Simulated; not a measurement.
Results of a calculation; reference values are marked as such.
Hs78+, configuration [Ar] 3d10 4s2.

Level of theory: scalar-relativistic Kohn-Sham, PBEsol, spin-polarised, spherical densities, finite nucleus; Fermi nuclear charge, rms radius 5.97 fm (estimated from 0.836 A^(1/3) + 0.57 fm) (a radial shooting solver on a logarithmic mesh with Libxc functionals).

Energy parts (hartree):
total: -36386.3501
kinetic: 48295.1734
electron-nucleus: -89080.8990
Hartree: 4798.8897
exchange-correlation: -399.5142

Orbitals (lengths in bohr, moments of r in powers of bohr; r(90%) holds 90 % of the orbital's charge):
orbital  occ.  eigenvalue (hartree)  <1/r>  r(90%)      <r>
1s          2             -6607.097  170.6  0.0199  0.01051
2s          2             -1485.389  40.38  0.0694  0.04401
2p          6             -1192.057  29.91  0.0714  0.04345
3s          2             -534.7883  14.80   0.166   0.1128
3p          6             -454.5935  11.96   0.179   0.1201
3d         10             -404.6141  10.84   0.168   0.1097
4s          2             -265.7285  7.204   0.315   0.2225
4p          0             -235.6031  6.154   0.340   0.2385
5s          0             -158.5134  4.248   0.515   0.3708

The highest occupied level is 4s at -7230.8 eV. The density falls to 0.001 e/bohr^3 at r = 0.57 bohr. The electron density at the nucleus is 2.819e+07 e/bohr^3 (large components only).

Run time: the run behind this took 0.23 s on one thread (processor not recorded).
